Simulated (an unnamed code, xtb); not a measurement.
System: sum formula NiClF, charge 0, multiplicity 3. The spin state was set by rule; other spins were not relaxed. SMILES: [F][Ni][Cl]

Atoms: Ni1, F2, Cl3. Bonds: Ni1-F2, Ni1-Cl3.

Optimised bond lengths (Å) and angles (degrees) at several levels: GFN2-xTB with xtb; HF/def2-TZVP with the unnamed code; SVWN5/def2-TZVP with the unnamed code; B3LYP-D3(BJ)/def2-TZVP with the unnamed code; PBE0/def2-TZVP with the unnamed code.

```
coordinate  GFN2-xTB  HF/def2-TZVP  SVWN5/def2-TZVP  B3LYP-D3(BJ)/def2-TZVP  PBE0/def2-TZVP
----------  --------  ------------  ---------------  ----------------------  --------------
Ni1-F2         1.703         1.765            1.688                   1.729             ___
Ni1-Cl3        1.939         2.159            1.988                   2.061             ___
F2-Ni1-Cl3     180.0         180.0            180.0                   180.0           180.0
```

### Question
What belongs in the gaps?

### Answer

- Ni1-F2, PBE0/def2-TZVP: 1.723
- Ni1-Cl3, PBE0/def2-TZVP: 2.053
